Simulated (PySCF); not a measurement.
Gas-phase equilibrium of 1 mol NH₃, 0.43 mol H₂ at 1200 K and 0.100 bar, among 8 species (NH, N₂, H, H₂, N₂H₂, N, NH₃, NH₂). Only gases are allowed; each row takes one source of thermochemistry for all species, and Cantera finds the minimum.

Energies from PySCF, thermal terms from the rigid-rotor harmonic-oscillator model, ideal gas at 1 bar. The comparison is the NASA 1993 polynomial table, which mixes measured and estimated data. † marks an energy on the PBE0/def2-TZVP geometry and frequencies; other levels use their own. MP2 and CCSD(T) freeze the core. 6-31G* has spherical d functions here. Open shells (unrestricted) among the columns below: H (multiplicity 2); the rest are closed-shell singlets. B3LYP is the form with VWN-RPA correlation. MP2 isn't extrapolated to the basis-set limit. CCSD(T) isn't extrapolated to the basis-set limit. The harmonic model lacks anharmonicity and excited electronic states, which grow with temperature; levels with a mode under 35 cm⁻¹ are left out.

Molecules larger than those listed are left out. Table species left out: N2H4.

Mole fractions:

| thermochemistry | x H₂ | x N₂ | x NH₃ | x H |
|---|---|---|---|---|
| table | 0.79 | 0.21 | 6.1e-6 | 5.6e-7 |
| B3LYP/6-31G* | 0.79 | 0.21 | 6.6e-7 | 5.6e-7 |
| B3LYP/def2-TZVP† | 0.79 | 0.21 | 3.7e-6 | 5.2e-7 |
| CCSD(T)/def2-SVP† | 0.79 | 0.21 | 5.5e-7 | 2.1e-6 |
| M06-2X/def2-TZVP† | 0.79 | 0.21 | 3.2e-6 | 7.9e-7 |
| MP2/def2-TZVPP† | 0.79 | 0.21 | 3.3e-6 | 2.0e-6 |
| LDA/def2-TZVP† | 0.79 | 0.21 | 0.00082 | 2.8e-7 |
The most sensitive of these is NH₃: it spans a factor of 10^3.2 over these rows; at this temperature one factor of ten is RT ln 10 = 23 kJ/mol.
